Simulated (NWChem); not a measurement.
```tsv
	SMILES	formula	geometry optimised at
A	[CH3][Cd][CH3]	C2H6Cd	PBE0/def2-SVP
B	S[Si]Cl	SiHSCl, singlet	PBE0/def2-SVP
C	[CH3][Zn][CH3]	C2H6Zn	PBE0/def2-SVP
D	Cl[Si]I	SiICl, singlet	PBE0/def2-SVP
```

Q: Rank by lowest singlet excitation energy, lowest first, as NWChem gives it at PBE0/def2-SVPD, TDA; def2 core potentials past Kr. Flexible species stand in one conformer each, which need not be the lowest.

A: D (3.20 eV), B (3.78 eV), A (5.57 eV), C (5.95 eV)
